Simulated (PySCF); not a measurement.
The gradient vanishes at this geometry of [BH2]+.

```xyz
3

B     -0.0002     0.0000     0.0000
H     -1.2041    -0.0075     0.0159
H      1.2042     0.0075    -0.0158
```
Charge +1, spin multiplicity 1.

Problem. Is this stationary point a minimum or a saddle point for PBE-D3(BJ)/def2-SVP, restricted, density fitting as run in PySCF 2.14.0? Give the evidence from the Hessian.

Solution. Minimum. Modes (cm⁻¹): 957, 957, 2570, 2870. Grid noise in these wavenumbers is a few cm⁻¹.
